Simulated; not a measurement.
Values are calculated unless marked as measured or tabulated.
Sg III, configuration [Rn] 5f14 6d3 6f1 (not the ground configuration).

Level of theory: Dirac Kohn-Sham, PBE, spin-unpolarised, spherical densities, finite nucleus; open shells fill j = l - 1/2 first; Fermi nuclear charge, rms radius 5.97 fm (estimated from 0.836 A^(1/3) + 0.57 fm) (a radial shooting solver on a logarithmic mesh with Libxc functionals).

Energy parts (hartree):
total: -40744.1200
kinetic: 54955.2024
electron-nucleus: -109796.8906
Hartree: 14725.7464
exchange-correlation: -628.1782

Orbitals (lengths in bohr, moments of r in powers of bohr):
| orbital | occ. | eigenvalue (hartree) | <r^2> |
|---|---|---|---|
| 1s1/2 | 2 | -6068.700 | 0.0001705 |
| 2s1/2 | 2 | -1201.440 | 0.002446 |
| 2p1/2 | 2 | -1167.233 | 0.001613 |
| 2p3/2 | 4 | -874.3142 | 0.002764 |
| 3s1/2 | 2 | -317.1344 | 0.01601 |
| 3p1/2 | 2 | -300.7654 | 0.01410 |
| 3p3/2 | 4 | -230.8450 | 0.02008 |
| 3d3/2 | 4 | -205.1846 | 0.01479 |
| 3d5/2 | 6 | -192.4380 | 0.01633 |
| 4s1/2 | 2 | -88.01876 | 0.07237 |
| 4p1/2 | 2 | -80.18525 | 0.07072 |
| 4p3/2 | 4 | -60.71700 | 0.09543 |
| 4d3/2 | 4 | -48.45243 | 0.09162 |
| 4d5/2 | 6 | -45.13383 | 0.09888 |
| 4f5/2 | 6 | -28.98765 | 0.08676 |
| 4f7/2 | 8 | -28.03543 | 0.09001 |
| 5s1/2 | 2 | -21.91403 | 0.2874 |
| 5p1/2 | 2 | -18.53985 | 0.3018 |
| 5p3/2 | 4 | -13.23501 | 0.4067 |
| 5d3/2 | 4 | -8.31032 | 0.4750 |
| 5d5/2 | 6 | -7.53936 | 0.5155 |
| 5f5/2 | 6 | -1.93909 | 0.8587 |
| 5f7/2 | 8 | -1.80292 | 0.9087 |
| 6s1/2 | 2 | -4.08936 | 1.310 |
| 6p1/2 | 2 | -2.99484 | 1.561 |
| 6p3/2 | 4 | -2.06629 | 2.292 |
| 6d3/2 | 3 | -0.88982 | 4.359 |
| 6d5/2 | 0 | -0.82268 | 4.879 |
| 6f5/2 | 1 | -0.23417 | 32.36 |
| 6f7/2 | 0 | -0.23307 | 32.84 |

The highest occupied level is 6f5/2 at -6.372 eV. The configuration is held as typed, so some empty levels lie below it. The density falls to 0.001 e/bohr^3 at r = 4.42 bohr. Summed over all electrons, <r^2> = 83.75 bohr^2, which gives a Langevin (diamagnetic) susceptibility term of -66.3 x 10^-6 cm^3/mol. The electron density at the nucleus is 2.052e+07 e/bohr^3.

Cost: the run behind this needed 0.24 s of wall time on one thread (processor not recorded).
